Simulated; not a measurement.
The numbers below are computed, except where a source is named.
Neutral moscovium inside a hard spherical wall (all orbitals vanish at R), configuration held at [Rn] 5f14 6d10 7s2 7p3 and not refilled when levels cross. Level of theory: scalar-relativistic Kohn-Sham, r2SCAN, spin-polarised, spherical densities, finite nucleus; open shells are filled with parallel spins first (spin-orbit coupling, left out, can overturn this in heavy ions); meta-GGA in the generalised Kohn-Sham scheme; Fermi nuclear charge, rms radius 6.1 fm (estimated from 0.836 A^(1/3) + 0.57 fm) (a radial shooting solver on a logarithmic mesh with Libxc functionals). Eigenvalues in eV for spin up, with the zero of energy where the potential of the charges vanishes at infinity; a dash marks a level that is unbound or too diffuse for the functional's potential to be trusted. A positive occupied level is held by the wall or, in an anion where self-interaction has pushed it up, behind a barrier. The pressure on the wall is -dE/dV.

| R (bohr) | E (hartree) | kinetic (hartree) | e(6p) | e(6d) | e(7s) | e(7p) | e(7d, empty) | e(6f, empty) | pressure (GPa) |
|---|---|---|---|---|---|---|---|---|---|
| free | -50433.2695 | 68448.973 | -87.509 | -22.241 | -19.475 | -5.137 | - | - | 0 |
| 15 | -50433.2695 | 68448.973 | -87.509 | -22.241 | -19.475 | -5.137 | 1.285 | 2.621 | < 0.0001 |
| 8 | -50433.2644 | 68449.015 | -87.253 | -21.991 | -19.256 | -4.930 | 3.410 | 7.310 | 0.225 |
| 7 | -50433.2528 | 68449.094 | -86.882 | -21.635 | -18.954 | -4.602 | 4.674 | 8.867 | 0.959 |
| 5 | -50433.0823 | 68450.005 | -84.313 | -19.242 | -16.952 | -1.713 | 12.275 | 15.210 | 22.3 |
| 4 | -50432.5500 | 68452.644 | -80.097 | -15.451 | -13.382 | 4.419 | 24.942 | 23.040 | 154 |
| 3.5 | -50431.7260 | 68456.591 | -75.605 | -11.396 | -8.983 | 11.937 | 38.581 | 30.485 | 476 |
| 2.5 | -50423.7369 | 68491.312 | -51.733 | 12.726 | 23.502 | 63.647 | 116.32 | 69.386 | 7380 |
| 2 | -50404.0838 | 68568.186 | -18.211 | 53.230 | 89.238 | 158.29 | 237.75 | 129.44 | 41200 |
| 1.5 | -50321.5191 | 68861.599 | 81.927 | 184.01 | 318.34 | 451.50 | 578.54 | 304.42 | 346000 |

Run times: 10 timed runs behind this took 0.33 to 0.37 s of wall time each (median 0.34 s), on one thread (processor not recorded).
